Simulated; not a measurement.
The numbers below are computed, except where a source is named.
Rg I, 111 electrons, occupied as [Rn] 5f14 6d10 7s1 (a chosen configuration; the ground configuration is not known).

Code: a radial shooting solver on a logarithmic mesh with Libxc functionals. Model: scalar-relativistic Kohn-Sham, BLYP, spin-unpolarised, spherical densities, point nucleus.

Energy parts (hartree):
| part | energy |
|---|---|
| total | -45925.8082 |
| kinetic | 61416.3024 |
| electron-nucleus | -123047.3528 |
| Hartree | 16379.8985 |
| exchange-correlation | -674.6563 |

Orbitals (lengths in bohr, moments of r in powers of bohr):
orbital  occ.  eigenvalue (hartree)      <r^4>
1s          2             -6944.330  6.430e-08
2s          2             -1407.668  7.884e-06
2p          6             -1055.712  9.646e-06
3s          2             -375.7851  0.0002819
3p          6             -281.9932  0.0004214
3d         10             -225.6991  0.0003395
4s          2             -106.5095   0.005286
4p          6             -76.24697   0.008663
4d         10             -54.82560    0.01055
4f         14             -34.77989   0.009666
5s          2             -27.17195    0.07718
5p          6             -17.16047     0.1430
5d         10              -9.40517     0.2481
5f         14              -2.30844     0.6576
6s          2              -4.68010      1.398
6p          6              -2.05604      3.813
6d         10              -0.22846      34.03
7s          1              -0.30940      91.98

The highest occupied level is 6d at -6.217 eV. The density falls to 0.001 e/bohr^3 at r = 4.37 bohr.

Timing: the run behind this took 0.28 s of wall time on one thread (processor not recorded).
